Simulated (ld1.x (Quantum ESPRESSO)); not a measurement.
Logarithmic derivatives: niobium (Nb), TM

ld1.x (Quantum ESPRESSO) 7.5 input, shortened:

```
&input
   title='Nb', zed=41., rel=1, dft='PBE', iswitch=3,
   config='[Kr] 4d3 5s2 5p0'
 /
 &inputp
   pseudotype=2, tm=.true., lloc=2,
   nlcc=.true., rcore=1.50
 /
3
5S  1  0   2.00   0.00  2.75  2.75  0.0
5P  2  1   0.00   0.00  4.05  4.05  0.0
4D  3  2   3.00   0.00  2.45  2.45  0.0
 &test
   configts(1)='4d3 5s2 5p0'
 /
```

The phase is arctan(r·u′/u) with u = r·R(r), unwrapped; energies in Ry, scanned from -2 to 5 Ry. A pole is an energy at which the radial function vanishes at the test radius. The pseudo phase is shifted by a multiple of π to meet the all-electron one at the reference energy, and phase errors are pseudo minus all-electron; the curves can meet again beyond the range given. Levels narrower than the energy grid can be missing from the lists of poles. n/a: not evaluated, since a narrow level or a reset projector energy made the automatic matching unsafe.

```tsv
channel	radius (bohr)	reference energy (Ry)	poles, all-electron	poles, pseudo	unbroken range about the reference energy with phases within 0.05 rad	phase error 1 Ry above the reference energy (rad)
s	4.39	-0.34	-0.01, 2.71	-0.01, 2.32, 4.91	below 0.8	-0.020
p	4.39	-0.11	0.52, 3.38	0.53, 3.19	n/a	n/a
d	4.39	-0.34	-0.29, 1.58, 4.67	-0.29, 1.60, 4.81	below 2.6	+0.031
```

Note: ghost states, extra bound levels that the all-electron valence spectrum of the same l lacks: s at -52.8 eV, p at -11.0 eV. A true bound ghost makes a file unfit for plane-wave use.

Phases in the d channel:

| E (Ry) | all-electron | pseudo |
| --- | --- | --- |
| -2.00 | 1.409 | 1.409 |
| -1.76 | 1.398 | 1.398 |
| -1.52 | 1.384 | 1.384 |
| -1.28 | 1.366 | 1.366 |
| -1.04 | 1.341 | 1.341 |
| -0.80 | 1.300 | 1.300 |
| -0.56 | 1.201 | 1.201 |
| -0.32 | -1.419 | -1.419 |
| -0.08 | -1.841 | -1.841 |
| 0.16 | -2.019 | -2.017 |
| 0.40 | -2.446 | -2.433 |
| 0.64 | -3.716 | -3.682 |
| 0.88 | -4.366 | -4.353 |
| 1.12 | -4.562 | -4.554 |
| 1.36 | -4.656 | -4.650 |
| 1.60 | -4.718 | -4.712 |
| 1.84 | -4.769 | -4.761 |
| 2.08 | -4.822 | -4.811 |
| 2.32 | -4.891 | -4.872 |
| 2.56 | -5.015 | -4.973 |
| 2.80 | -5.375 | -5.214 |
| 3.04 | -6.800 | -6.260 |
| 3.28 | -7.484 | -7.361 |
| 3.52 | -7.656 | -7.611 |
| 3.76 | -7.733 | -7.708 |
| 4.00 | -7.779 | -7.762 |
| 4.24 | -7.811 | -7.797 |
| 4.48 | -7.836 | -7.824 |
| 4.72 | -7.858 | -7.846 |
| 4.96 | -7.879 | -7.867 |

The run behind this took 2.4 s on one thread (processor not recorded).
